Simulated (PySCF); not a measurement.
A PySCF script (with the pyscf-properties extension) for the NMR shieldings of `CSCP(C)C(C)C`, C6H15PS, on a GFN2-xTB geometry:

```python
import basis_set_exchange as bse
import numpy as np
from pyscf import gto, dft
from pyscf.prop import nmr

atoms = """
C     3.855128    0.539362   -0.955562
S     2.515107    1.519594   -0.220862
C     1.169146    0.305887   -0.416291
P    -0.467937    1.088503    0.018609
C    -0.142046    1.295414    1.826869
C    -1.472367   -0.502907    0.071257
C    -1.689540   -1.031895   -1.343361
C    -2.817082   -0.234995    0.739504
H     3.616319    0.313465   -1.991461
H     4.752901    1.145869   -0.905471
H     3.991684   -0.375733   -0.385339
H     1.383787   -0.559392    0.218069
H     1.157068    0.007187   -1.465937
H     0.697412    1.979980    1.938458
H    -1.012048    1.740172    2.305212
H     0.095916    0.343994    2.302914
H    -0.918053   -1.247485    0.658314
H    -2.312034   -1.925387   -1.321236
H    -0.746776   -1.288581   -1.821645
H    -2.189942   -0.280132   -1.950789
H    -3.418228   -1.143298    0.755763
H    -3.365277    0.527620    0.189290
H    -2.687889    0.106484    1.763772
"""
names = dict.fromkeys(["C", "S", "P", "H"], "pcSseg-1")
basis = {el: gto.basis.parse(bse.get_basis(n, elements=[el], fmt="nwchem")) for el, n in names.items()}
mol = gto.M(atom=atoms, basis=basis, charge=0, verbose=0)
mf = dft.RKS(mol, xc="PBE0")
mf.grids.level = 2
mf.grids.alignment = dft.numint.BLKSIZE   # the property module wants whole blocks of grid points
mf.conv_tol = 1e-9
mf.kernel()

calc = nmr.RKS(mf)   # GIAO
C = mf.mo_coeff
Co = C[:, mf.mo_occ > 0]
resp = mf.gen_response(singlet=True, hermi=2)
def vind(x):   # induced exchange potential for any number of trial vectors
    d = np.einsum("pi,xij,qj->xpq", C, 2 * x.reshape(-1, C.shape[1], Co.shape[1]), Co, optimize=True)
    return np.einsum("xpq,pi,qj->xij", resp(d - d.transpose(0, 2, 1)), C, Co, optimize=True).ravel()
mo1, _ = nmr.rhf.solve_mo1(calc, with_cphf=vind)
sigma = calc.kernel(mo1)
for i, s in enumerate(sigma):   # ppm
    print("%2d %-2s %9.2f" % (i, mol.atom_pure_symbol(i), np.trace(s) / 3))
```

Question: Give the expected output.

Answer: 
```
 0 C     162.28
 1 S     567.67
 2 C     143.02
 3 P     364.91
 4 C     171.88
 5 C     146.89
 6 C     165.11
 7 C     165.64
 8 H      29.56
 9 H      29.67
10 H      29.57
11 H      29.44
12 H      29.12
13 H      30.13
14 H      30.48
15 H      31.03
16 H      30.58
17 H      30.56
18 H      30.45
19 H      30.82
20 H      30.54
21 H      30.91
22 H      30.47
```

These numbers come from an equivalent density-fitted implementation of the same equations, which agrees with the script to about 0.01 ppm for H and up to a few tenths of a ppm for heavy atoms, so last digits may differ.

Size and cost of the density-fitted run: 225 basis functions, 51 s wall time on 1 thread of an Arm Neoverse V1, shared host; peak memory 1.1 GiB.
